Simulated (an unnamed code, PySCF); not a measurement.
CH7FOSi3, SMILES O[Si]1(F)[SiH2]C[SiH2]1.

Coordinates come from a ωB97X-D3(BJ)/def2-SVP optimisation. A frequency run showed that this geometry is not a minimum. This is a generated structure with no PubChem entry under its InChIKey; it may be hypothetical. Other conformers were not sampled.

Vertical ionisation energy (IE) and electron affinity (EA) in eV. Rows of orbital energies are one-electron estimates. Where ΔSCF, EOM or ADC give a negative EA the extra electron is unbound and the value depends on the basis.

```
level                                                                     IE     EA
----------------------------------------------------------------------  ----  -----
−ε(HOMO), −ε(LUMO), PBE0/def2-TZVP (PySCF)                              6.90   1.04
−ε(HOMO), −ε(LUMO), PBE/def2-TZVP (PySCF)                               5.83   1.89
ΔSCF, ωB97X-V/def2-SVPD (unnamed code), final states of multiplicity 2 and 2  8.93  -0.81
ΔSCF, PBE/def2-SVPD (unnamed code), final states of multiplicity 2 and 2      8.56  -0.43
```

What vertical singlet–triplet gap does ΔSCF give with ωB97X-V/def2-SVPD (unnamed code) and with PBE/def2-SVPD (unnamed code)? (An estimate is asked for; the answer gives what the named calculation found.)

4.31 and 3.71 eV (triplet above singlet where positive).
